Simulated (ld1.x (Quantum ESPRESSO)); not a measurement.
**Building the TM potential for Zr (Z = 40) (LDA (PZ), scalar-relativistic).**

* Element: zirconium
* Generator: ld1.x (Quantum ESPRESSO) 7.5
* Type: norm-conserving Troullier–Martins (Kleinman–Bylander form)
* Functional: LDA (PZ)
* Relativity: scalar-relativistic
* Frozen core: [Ar] 3d10
* Valence charge: 12
* Reference configuration: 4s2 4p6 4d2 5s1 5p0 (charge +1)
* Partial waves: 4s (bound): rc 1.35 bohr; 4d (bound): rc 2.05 bohr; 4p (bound): rc 1.45 bohr
* Local potential: the p channel
* Core correction: a·sin(br)/r model core, default radius (core density twice the valence density)

Occupied shells without a wave of their own: 5s. They enter only through the test configuration that unscreens the potential, and ld1.x also counts them in the model core charge.

All-electron outer shells of the reference configuration (LDA (PZ), scalar-relativistic, ld1.x):

```
shell  level (eV)  outermost node (bohr)  outermost maximum (bohr)
   3d     -181.72                      –                      0.35
   4s      -61.27                   0.55                      1.08
   4p      -39.25                   0.56                      1.17
   5s      -10.22                   1.46                      2.96
   4d      -10.19                   0.58                      1.59
   5p       -6.44                   1.68                      3.66
```

Q: Estimate the cutoffs (Ry, on a coarse ladder) from which the occupation-weighted sum of valence levels, in a spherical-Bessel basis at the reference potential, stays within 10 and 1 mRy of its value at 400 Ry.

A: 80 Ry and 140 Ry.

Q: Does the potential have ghost states?

A: No extra level below or beside the all-electron valence levels (s, d, p, f tested).

Q: Which valence shell sets the plane-wave cutoff?

A: 4s: its level needs 90 Ry to come within 1 mRy, against 70 Ry for 5s.

Q: Tests: 4s2 4p6 4d2 5s2 5p0; 4s2 4p6 4d2 5s0 5p0; 4s2 4p6 4d1 5s0 5p0; 4s2 4p6 4d3 5s1 5p0; 4s2 4p6 4d1 5s2 5p1; 4s2 4p6 4d3 5s0 5p0; 4s2 4p5 4d2 5s2 5p0. Which has the largest error in its energy relative to the reference configuration, and how large is it?

A: 4s2 4p6 4d1 5s0 5p0, with -435 meV (all-electron minus pseudo) on +36.06 eV.

ld1.x takes every shell without a wave as core, so the model core holds the 5s electrons as well and exchange and correlation see them twice. This cancels in the reference configuration, but the file is broken for other ones, and its errors say nothing about a proper core correction.

The run behind this took 1.7 s of wall time on one thread (processor not recorded).
